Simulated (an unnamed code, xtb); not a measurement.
Two isomers of C2H5NSSi

Structure a is `N#CC[SiH2]S`, a singlet and structure b is `C1=N[SiH2]SC1`, a singlet. Both are isolated molecules in the gas phase, relaxed with B3LYP/def2-SVP, each in the lowest conformer that the search found.

Energies in hartree; the thermal terms are from B3LYP/def2-SVP harmonic frequencies (ideal gas, rigid rotor, one conformer each, 298.15 K, 1 atm) and include the zero-point energy:

```
                              a           b
E, CCSD(T)/def2-SVP  −819.990053  −819.988798
    E, MP2/def2-SVP  −819.916541  −819.913357
  E, MP2/def2-TZVPP  −820.472297  −820.475290
  zero-point energy     0.062768     0.067699
       H(298 K) − E     0.070781     0.074079
       G(298 K) − E     0.030945     0.038377
```

**Question.** Correct the CCSD(T) difference for the basis set by the MP2 change, then work out ΔE, ΔE₀, ΔH and ΔG for a → b in kcal/mol (1 Eh = 627.51 kcal/mol) and the equilibrium ratio [b]/[a].

**Answer.** 1. Differences b − a: CCSD(T) +0.001255, MP2 in the small set +0.003184, MP2 in the large set −0.002993 Eh.
2. ΔE = +0.001255 + (−0.002993 − (+0.003184)) = −0.004922 Eh = −3.09 kcal/mol.
3. ΔE₀ = ΔE + ΔZPE = −0.004922 + (+0.004931) Eh = +0.01 kcal/mol.
4. ΔH = ΔE + (+0.003298) Eh = −1.02 kcal/mol.
5. ΔG = ΔE + (+0.007432) Eh = +1.58 kcal/mol, so ΔS = (ΔH − ΔG)/T = −36.4 J/(mol K).
6. kT = 0.9442 mEh, so K = [b]/[a] = exp(−ΔG/kT) = exp(−2.66) ≈ 0.07.

The sums favour a, but ΔE leans on the basis-set step (CCSD(T) alone has the other sign or is under 1 kcal/mol), so the order isn't settled. An error of 1 kcal/mol in ΔG would change K by a factor of 5.4. The basis-set step is large, which makes the value less sure. HF/def2-SVP, MP2/def2-SVP, CCSD(T)/def2-SVP gave ΔE the other sign. Mirror images and further conformers aren't counted.

As drawn, b has 1 C=N, 1 N–Si, 1 C–S, 1 C–H in place of 1 C≡N, 1 C–Si, 1 S–H. Structure a has no ring, b a 5-membered ring.

Other levels gave ΔE = −25.4 (GFN2-xTB); −7.7 (HF/STO-3G, GFN2-xTB geometries); −5.8 (r2SCAN-D4/def2-SVP, GFN2-xTB geometries); −3.2 (B3LYP/def2-SVP); +2.0 (HF/def2-SVP); +2.0 (MP2/def2-SVP); +0.8 (CCSD(T)/def2-SVP) kcal/mol. The correlated steps freeze 13 core orbitals. Programs: unnamed code, xtb 6.7.1.

Wall-clock times with 10 atoms in the input: unnamed code (12 runs), 0.28 s to 2.3 min each. They ran on 2 threads of Intel Xeon at 2.7 GHz. The hosts were shared with other jobs. The unnamed code was a development build.
